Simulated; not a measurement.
The same isomerisation along the group F, Cl, I.

Isolated molecules relaxed with PBE0-D4/def2-TZVP; ΔE leaves out vibrations. CBS: MP2 limit from def2 TZ/QZ plus the TZ coupled-cluster correction, frozen cores. Double bonds are as drawn, so ΔE can hold a change between cis and trans. DFT in def2-TZVPP. Elements past krypton have def2 core potentials. For I outer-core shells are correlated without core-valence functions, which leaves a few kJ/mol of doubt a bond. Each species was taken in one conformer, which may not be the lowest.

```json
{"reaction": "`O/C=C\\F` → `FC1CO1`", "CCSD/CBS(def2) (eV)": "0.41", "LDA (SPW92) (eV)": "0.33", "ωB97M-V (eV)": "0.35", "CCSD(T)/def2-SVP (eV)": "0.31", "CCSD(T)/CBS(def2) (eV)": "0.41"}
{"reaction": "`O/C=C\\Cl` → `ClC1CO1`", "CCSD/CBS(def2) (eV)": "0.73", "LDA (SPW92) (eV)": "0.69", "ωB97M-V (eV)": "0.68", "CCSD(T)/def2-SVP (eV)": "0.67", "CCSD(T)/CBS(def2) (eV)": "0.74"}
{"reaction": "`O/C=C\\I` → `IC1CO1`", "CCSD/CBS(def2) (eV)": "0.84", "LDA (SPW92) (eV)": "0.78", "ωB97M-V (eV)": "0.79", "CCSD(T)/def2-SVP (eV)": "0.77", "CCSD(T)/CBS(def2) (eV)": "0.84"}
```

Largest T1 diagnostic: 0.013, for `O/C=C\F`.

Wall-clock times of runs on species here (7 atoms): CCSD(T)/def2-SVP single point (6 runs), 1.1 to 6 s each; PBE0-D4/def2-TZVP vibrational analysis (6 runs), 45 s to 2 min each. They ran on 2 to 4 threads of Arm Neoverse V1 (where recorded). Some hosts were shared, and the program was a development build.
